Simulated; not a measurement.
Reactions of CH$_{5}$InO$_{2}$S (`C[O][In]([OH])[SH]`).

Calculated with an electronic-structure code (gas phase, PBE0-D4/def2-TZVP geometries, no zero-point term in ΔE). CCSD(T)/CBS adds triple-zeta CCSD(T) − MP2 to the extrapolated MP2 energy (def2 sets, frozen cores). This one scheme is used for every species, atoms too. Functionals use def2-TZVPP. Open shells (•) are unrestricted, without spin–orbit coupling. Spin–orbit coupling would lower the free atoms: a little for C, O, S; strongly for In. def2 core potentials past Kr. Bonds to Ge, In, Se are less sure, by a few kJ/mol each and by 10 to 20 or more in all where they break to atoms, as the def2 sets lack core-valence functions. Scalar relativity is left out up to krypton. Each species was taken in one conformer, which may not be the lowest.

```csv
reaction,CCSD/CBS(def2) (eV),r2SCAN-D4 (eV),HF/CBS(def2) (eV)
`C[O][In]([OH])[SH]` + HCl → `[OH][In]([SH])[Cl]` + CH₃OH,-1.01,-1.02,-1.22
`C[O][In]([OH])[SH]` + CH₃OH → `C[O][In]([SH])[O]C` + H₂O,0.05,0.07,0.13
`C[O][In]([OH])[SH]` + CH₄ → `C[O][In]([CH3])[SH]` + H₂O,0.38,0.44,0.50
`C[O][In]([OH])[SH]` → C• + 5 H• + In• + 2 O• + S•,34.13,34.62,23.42
`C[O][In]([OH])[SH]` → `C[O][In][SH]`• + `[OH]`•,3.80,3.51,2.29
`C[O][In]([OH])[SH]` + NH₃ → `[NH2][In]([OH])[SH]` + CH₃OH,0.13,0.17,0.12
`C[O][In]([OH])[SH]` → `[OH][In][SH]`• + `C[O]`•,3.24,2.83,1.80
`C[O][In]([OH])[SH]` + `C[Se][Ge]([CH3])([F])[Cl]` → `[OH][In]([F])[SH]` + `C[O][Ge]([CH3])([Cl])[Se]C`,-0.20,-0.19,-0.17
`C[O][In]([OH])[SH]` + H₂ → `[OH][InH][SH]` + CH₃OH,-0.06,-0.04,-0.27
`C[O][In]([OH])[SH]` + H₂S → `C[O][In]([SH])[SH]` + H₂O,-0.70,-0.70,-0.67
```

Task: Give the CCSD(T)/CBS values in the same order. (An estimate is asked.)

Result: Computed: -0.97, 0.03, 0.39, 34.82, 3.92, 0.14, 3.36, -0.20, 0.00, -0.70 eV.

Largest T1 diagnostic: 0.021, for `C[O][In][SH]`•.

Wall-clock times of runs on species here (2 to 16 atoms): PBE0-D4/def2-TZVPP single point (21 runs), 0.05 to 9.5 s each on 2 to 4 threads, plus one NVIDIA H100 GPU for 4 of the runs; PBE0-D4/def2-TZVP relaxation (21 runs), 0.15 s to 3.5 min each on 2 to 4 threads, plus one NVIDIA H100 GPU for 5 of the runs. They ran on various AMD EPYC and Arm Neoverse processors (where recorded). Some hosts and some GPUs were shared, and the program was a development build.
